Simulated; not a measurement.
Results of a calculation; reference values are marked as such.
Species: the californium ion Cf16+. Configuration: [Hg] 5f2 (the NIST ground configuration).

Level of theory: non-relativistic Kohn-Sham, LDA (Slater exchange, Perdew-Wang correlation), spin-unpolarised, spherical densities, point nucleus; relativity is left out, which matters for an element this heavy (a radial shooting solver on a logarithmic mesh with Libxc functionals).

Energy parts (hartree):
total: -29735.5763
kinetic: 29728.4931
electron-nucleus: -69604.1746
Hartree: 10599.3938
exchange-correlation: -459.2886

Orbitals (lengths in bohr, moments of r in powers of bohr; r(max) is where P^2 peaks; r(90%) holds 90 % of the orbital's charge):
| orbital | occ. | eigenvalue (hartree) | <1/r> | r(max) | r(90%) | <r^4> |
|---|---|---|---|---|---|---|
| 1s | 2 | -4218.859 | 97.40 | 0.01025 | 0.0274 | 2.544e-07 |
| 2s | 2 | -750.8936 | 23.16 | 0.05535 | 0.0986 | 0.00003938 |
| 2p | 6 | -728.5903 | 23.21 | 0.04278 | 0.0874 | 0.00002430 |
| 3s | 2 | -201.8330 | 9.173 | 0.1490 | 0.232 | 0.001240 |
| 3p | 6 | -190.7406 | 9.144 | 0.1394 | 0.224 | 0.001068 |
| 3d | 10 | -169.9462 | 9.103 | 0.1083 | 0.201 | 0.0006720 |
| 4s | 2 | -60.96887 | 4.212 | 0.3221 | 0.478 | 0.02279 |
| 4p | 6 | -55.72812 | 4.142 | 0.3181 | 0.480 | 0.02307 |
| 4d | 10 | -45.90848 | 4.004 | 0.3045 | 0.482 | 0.02305 |
| 4f | 14 | -32.21980 | 3.795 | 0.2543 | 0.474 | 0.02113 |
| 5s | 2 | -21.81878 | 2.046 | 0.6447 | 0.935 | 0.3389 |
| 5p | 6 | -19.64933 | 1.968 | 0.6591 | 0.969 | 0.3878 |
| 5d | 10 | -15.75675 | 1.805 | 0.6915 | 1.05 | 0.5262 |
| 5f | 2 | -10.91716 | 1.520 | 0.7630 | 1.24 | 0.9816 |
| 6s | 2 | -10.44740 | 1.080 | 1.223 | 1.70 | 3.771 |
| 6p | 0 | -9.57075 | 1.031 | 1.277 | 1.78 | 4.534 |
| 7s | 0 | -6.19600 | 0.6755 | 2.067 | 2.72 | 25.28 |

The highest occupied level is 6s at -284.29 eV. For comparison, the ionisation energy in NIST's Atomic Spectra Database is 310 eV (theoretical). In exact Kohn-Sham theory the highest level is minus the ionisation energy, but local and semilocal functionals leave it too shallow, through self-interaction and a potential that decays too fast; potentials with the right tail come closer. Summed over all electrons, <r^2> = 19.47 bohr^2, which gives a Langevin (diamagnetic) susceptibility term of -15.4 x 10^-6 cm^3/mol. Virial ratio -V/T = 2.00024. The electron density at the nucleus is 6.802e+05 e/bohr^3. The density falls to 0.001 e/bohr^3 at r = 2.27 bohr.

Beside tabulated values, note that spin-unpolarised runs miss the spin-polarisation part of the exchange energy of open shells.

The calculation behind this took 0.14 s of wall time on one thread (processor not recorded).
